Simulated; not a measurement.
Reactions of `O=C[Te][SiH2][AlH2]`.

Isolated molecules relaxed with PBE0-D4/def2-TZVP; ΔE leaves out vibrations. CCSD(T)/CBS is the MP2 limit (def2-TZVPP, def2-QZVPP) plus CCSD(T) − MP2 in def2-TZVPP, frozen cores. This one scheme is used for every species. def2 core potentials past Kr. For Te outer-core shells are correlated without core-valence functions, which leaves a few kJ/mol of doubt a bond. One conformer a species, not always the lowest. Close contacts that the SMILES don't draw, and that count in the energies: Al···Te 2.86 Å in `O=C[Te][SiH2][AlH2]`; S···Al 2.54 Å in `[AlH2][O]CS`.

```csv
reaction,CCSD/CBS(def2) (kcal/mol),MP2/CBS(def2) (kcal/mol),CCSD(T)/CBS(def2) (kcal/mol)
`O=C[Te][SiH2][AlH2]` + `CC(C)(C)O` → `CC(C)(C)[O][AlH2]` + `O=C[Te][SiH3]`,-26.5,-26.4,-25.0
`O=C[Te][SiH2][AlH2]` + `O[SiH2][AlH2]` → `[AlH2][O][SiH2][AlH2]` + `O=C[Te][SiH3]`,-32.7,-31.9,-30.7
`O=C[Te][SiH2][AlH2]` + `OC[SiH2][SiH3]` → `[AlH2][O]C[SiH2][SiH3]` + `O=C[Te][SiH3]`,-27.4,-27.3,-25.8
`O=C[Te][SiH2][AlH2]` + `[OH][AlH2]` → `[AlH2][O][SiH2][AlH2]` + `O=C[TeH]`,-2.7,2.7,0.0
`O=C[Te][SiH2][AlH2]` + `CC=N` → `C[C](=N)[AlH2]` + `O=C[Te][SiH3]`,9.8,10.0,10.8
`O=C[Te][SiH2][AlH2]` + `CC(C)C` → `CC(C)[CH2][AlH2]` + `O=C[Te][SiH3]`,10.2,10.5,11.4
`O=C[Te][SiH2][AlH2]` + `OCS` → `[AlH2][O]CS` + `O=C[Te][SiH3]`,-32.2,-33.1,-31.5
```

Largest T1 diagnostic: 0.016, for `O=C[TeH]`.

Wall-clock times of runs on species here (5 to 17 atoms): PBE0-D4/def2-TZVPP single point (16 runs), 0.7 to 12 s each on 2 to 4 threads, plus one NVIDIA H100 GPU for one of the runs; PBE0-D4/def2-TZVP vibrational analysis (11 runs), 22 s to 8.3 min each on 2 to 4 threads. They ran on various AMD EPYC, Arm Neoverse and Intel Xeon processors (where recorded). Some hosts and some GPUs were shared, and the program was a development build.
